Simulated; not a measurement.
Ts, configuration [Rn] 5f14 6d9 7s2 7p5 7d1 (a chosen configuration; the ground configuration is not known). Method: scalar-relativistic Kohn-Sham, LDA (Slater exchange, Perdew-Wang correlation), spin-polarised, spherical densities, point nucleus; open shells are filled with parallel spins first (spin-orbit coupling, left out, can overturn this in heavy ions); computed with a radial shooting solver on a logarithmic mesh with Libxc functionals.

Local quantities along the radius. ELF = 1/(1 + alpha^2) is the electron localisation function; alpha = (tau - tau_W)/tau_unif compares the Pauli kinetic energy density with that of the uniform gas (summed over spins); s = |grad rho|/(2 (3 pi^2)^(1/3) rho^(4/3)) is the reduced gradient; -r V(r) is the screened charge that the Kohn-Sham potential of spin up presents (atomic units). tau is taken from the large components.

| r (bohr) | ELF | alpha | s | -r V(r) |
|---|---|---|---|---|
| 0.0006111 | 1.000 | 0.01007 | 1.234 | 116.4 |
| 0.0008759 | 1.000 | 0.01422 | 1.048 | 116.1 |
| 0.001246 | 1.000 | 0.02092 | 0.9188 | 115.7 |
| 0.001771 | 0.999 | 0.03291 | 0.8345 | 115.2 |
| 0.002518 | 0.997 | 0.05673 | 0.7913 | 114.5 |
| 0.003609 | 0.988 | 0.1121 | 0.7869 | 113.4 |
| 0.005132 | 0.940 | 0.2520 | 0.8135 | 112.1 |
| 0.007298 | 0.720 | 0.6241 | 0.8254 | 110.3 |
| 0.01038 | 0.377 | 1.285 | 0.6801 | 107.8 |
| 0.01487 | 0.390 | 1.250 | 0.3708 | 104.6 |
| 0.02115 | 0.677 | 0.6903 | 0.2949 | 100.5 |
| 0.03007 | 0.746 | 0.5828 | 0.4133 | 95.23 |
| 0.04276 | 0.455 | 1.095 | 0.4706 | 88.74 |
| 0.06129 | 0.430 | 1.151 | 0.2116 | 80.70 |
| 0.08714 | 0.692 | 0.6665 | 0.2880 | 71.50 |
| 0.1239 | 0.408 | 1.205 | 0.3903 | 61.24 |
| 0.1762 | 0.551 | 0.9031 | 0.1659 | 50.34 |
| 0.2525 | 0.627 | 0.7714 | 0.4319 | 39.33 |
| 0.3591 | 0.323 | 1.447 | 0.2846 | 29.42 |
| 0.5106 | 0.644 | 0.7429 | 0.3049 | 20.50 |
| 0.726 | 0.452 | 1.101 | 0.4624 | 13.34 |
| 1.041 | 0.535 | 0.9324 | 0.4749 | 8.183 |
| 1.48 | 0.461 | 1.082 | 0.6254 | 4.848 |
| 2.104 | 0.493 | 1.014 | 0.7062 | 2.831 |
| 2.992 | 0.548 | 0.9079 | 1.049 | 1.711 |
| 4.288 | 0.141 | 2.463 | 1.792 | 1.070 |
| 6.097 | 0.044 | 4.669 | 1.597 | 0.7529 |
| 8.669 | 0.045 | 4.619 | 1.835 | 0.6089 |
| 12.33 | 0.016 | 7.942 | 3.734 | 0.4502 |
| 17.67 | 0.001 | 28.35 | 10.72 | 0.2493 |

On this mesh the ELF has minima near r = 0.012, 0.051, 0.15, 0.36, 0.73, 1.8 bohr, which separate the shells, and maxima near 0.025 (0.75), 0.087 (0.69), 0.21 (0.69), 0.51 (0.64), 1.0 (0.53), 2.5 (0.56).

The run behind this took 0.58 s of wall time on one thread of Arm Neoverse N1. The host was shared with other jobs.
